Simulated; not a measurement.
Values are calculated unless marked as measured or tabulated.
Species: Ds I. Configuration: [Rn] 5f14 6d8.5 7s1.5 (fractional occupations, a model configuration). Level of theory: non-relativistic Kohn-Sham, PBE, spin-polarised, spherical densities, point nucleus; open shells are filled with parallel spins first (spin-orbit coupling, left out, can overturn this in heavy ions); relativity is left out, which matters for an element this heavy (a radial shooting solver on a logarithmic mesh with Libxc functionals). Some entries of the table are withheld. Estimate them.

orbital,occ.,eigenvalue (eV),r(max) (bohr)
1s up,1,-145590.0,0.009122
1s down,1,-145590.0,0.009122
2s up,1,-26186.40,0.04912
2s down,1,-26186.34,0.04912
2p up,3,-25485.09,0.03793
2p down,3,-25485.04,0.03793
3s up,1,-7006.494,0.1313
3s down,1,-7006.468,0.1313
3p up,3,-6649.540,0.1226
3p down,3,-6649.516,0.1226
3d up,5,-5982.167,0.09483
3d down,5,-5982.128,0.09483
4s up,1,-1950.047,0.2799
4s down,1,-1950.011,0.2799
4p up,3,-1774.910,0.2753
4p down,3,-1774.870,0.2753
4d up,5,-1445.692,0.2612
4d down,5,-1445.643,0.2612
4f up,7,-981.9602,0.2145
4f down,7,-981.9141,0.2145
5s up,1,-463.8232,0.5497
5s down,1,-463.7376,0.5498
5p up,3,-387.9238,0.5586
5p down,3,-387.8387,0.5587
5d up,5,-250.3196,0.5778
5d down,5,-250.2274,0.5779
5f up,7,-75.9022,0.6207
5f down,7,-75.7503,0.6206
6s up,1,-69.9085,1.123
6s down,1,-69.2280,1.121
6p up,3,-45.7883,1.199
6p down,3,-45.0200,1.197
6d up,5,-9.4379,(1)
6d down,3.5,-8.5439,(2)
7s up,1,(3),2.950
7s down,0.5,(4),2.993

Answer. 
(1) 6d up r(max) (bohr): 1.458
(2) 6d down r(max) (bohr): 1.455
(3) 7s up eigenvalue (eV): -4.4806
(4) 7s down eigenvalue (eV): -3.8976

Time and hardware: the run behind this took 0.29 s on one thread of Arm Neoverse V2. The host was shared with other jobs, which can slow a run.
